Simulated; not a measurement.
Molecule: C4H8O (charge 0, singlet). 
Structure (B3LYP-D3(BJ)/def2-TZVP minimum search):
SMILES: CC(C)C=O
```xyz
13

C     -0.9868    -1.0345    -0.5714
C      0.2349    -0.1271    -0.5322
C      1.5114    -0.8618    -0.0973
C      0.0326     1.0792     0.3547
O     -0.9610     1.3209     0.9886
H     -1.1896    -1.4491     0.4171
H     -1.8755    -0.4871    -0.8844
H     -0.8250    -1.8619    -1.2638
H      0.4211     0.2867    -1.5337
H      1.7453    -1.6630    -0.7989
H      2.3703    -0.1888    -0.0571
H      1.3812    -1.3061     0.8917
H      0.9065     1.7668     0.3973
```

Computed values are from the program. Cores are frozen in the correlated levels unless marked. UHF or UKS for open shells. No spin-orbit coupling. Non-relativistic. CBS marks a two-point X^-3 extrapolation of the correlation energy; Hartree-Fock from the larger set. [CCSD(T)-MP2]/basis is that difference in the basis named.

Task: What is the total energy at RI-MP2/CBS(cc-pVTZ,cc-pVQZ)+[CCSD(T)-MP2]/cc-pVTZ?

Result: -232.1881 Eh.

Task: What is the atomisation energy De at RI-MP2/CBS(cc-pVTZ,cc-pVQZ)+[CCSD(T)-MP2]/cc-pVTZ?

Result: 1266.8 kcal/mol.

Task: What is the T1 diagnostic at CCSD/cc-pVTZ?

Result: 0.012.

Task: What is the dipole moment at CCSD(T)/aug-cc-pVDZ?

Result: 2.70 D.
